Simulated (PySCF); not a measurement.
This PySCF input asks for the NMR shieldings of `[AlH2-]([AsH2+]C)[O][C@H](C)C=O`, C4H12AlAsO2; the geometry comes from GFN2-xTB.

```python
import basis_set_exchange as bse
import numpy as np
from pyscf import gto, dft
from pyscf.prop import nmr

atoms = """
C     3.800513   -0.586930    0.001607
As    1.864646   -0.834776   -0.219834
Al    0.506616    1.094842    0.845125
O    -1.022298    0.806759    0.271201
C    -2.167890    0.269125   -0.269657
C    -3.159694   -0.162205    0.820821
C    -1.836388   -0.936749   -1.120575
O    -0.738274   -1.402530   -1.249641
H     4.358399   -0.850280   -0.896902
H     4.165229   -1.190409    0.833677
H     3.986853    0.459755    0.242726
H     1.777066   -0.216499   -1.569034
H     1.913765   -2.210533   -0.810167
H     1.324019    2.160744    0.048174
H     0.758004    0.883234    2.358347
H    -2.656200    1.006792   -0.929368
H    -3.432337    0.704938    1.416187
H    -4.054350   -0.594260    0.380574
H    -2.679320   -0.890092    1.470305
H    -2.713509   -1.384271   -1.626606
"""
names = dict.fromkeys(["C", "As", "Al", "O", "H"], "pcSseg-1")
basis = {el: gto.basis.parse(bse.get_basis(n, elements=[el], fmt="nwchem")) for el, n in names.items()}
mol = gto.M(atom=atoms, basis=basis, charge=0, verbose=0)
mf = dft.RKS(mol, xc="PBE0")
mf.grids.level = 2
mf.grids.alignment = dft.numint.BLKSIZE   # the property module wants whole blocks of grid points
mf.conv_tol = 1e-9
mf.kernel()

calc = nmr.RKS(mf)   # GIAO
C = mf.mo_coeff
Co = C[:, mf.mo_occ > 0]
resp = mf.gen_response(singlet=True, hermi=2)
def vind(x):   # induced exchange potential for any number of trial vectors
    d = np.einsum("pi,xij,qj->xpq", C, 2 * x.reshape(-1, C.shape[1], Co.shape[1]), Co, optimize=True)
    return np.einsum("xpq,pi,qj->xij", resp(d - d.transpose(0, 2, 1)), C, Co, optimize=True).ravel()
mo1, _ = nmr.rhf.solve_mo1(calc, with_cphf=vind)
sigma = calc.kernel(mo1)
for i, s in enumerate(sigma):   # ppm
    print("%2d %-2s %9.2f" % (i, mol.atom_pure_symbol(i), np.trace(s) / 3))
```

Question: What are the results?

Answer: 
```
 0 C     189.19
 1 As   1709.68
 2 Al    451.54
 3 O     286.58
 4 C     106.04
 5 C     166.78
 6 C     -27.88
 7 O    -307.48
 8 H      30.42
 9 H      31.04
10 H      30.67
11 H      27.55
12 H      27.00
13 H      27.11
14 H      27.21
15 H      26.85
16 H      29.93
17 H      30.38
18 H      30.67
19 H      21.85
```

These numbers come from an equivalent density-fitted implementation of the same equations, which agrees with the script to about 0.01 ppm for H and up to a few tenths of a ppm for heavy atoms, so last digits may differ.

Relativistic effects, spin–orbit coupling among them, are left out; they matter for As and for the light atoms bonded to it.

Size and cost of the density-fitted run: 227 basis functions, 59 s wall time on 1 thread of an Arm Neoverse V1, shared host; peak memory 1.1 GiB.
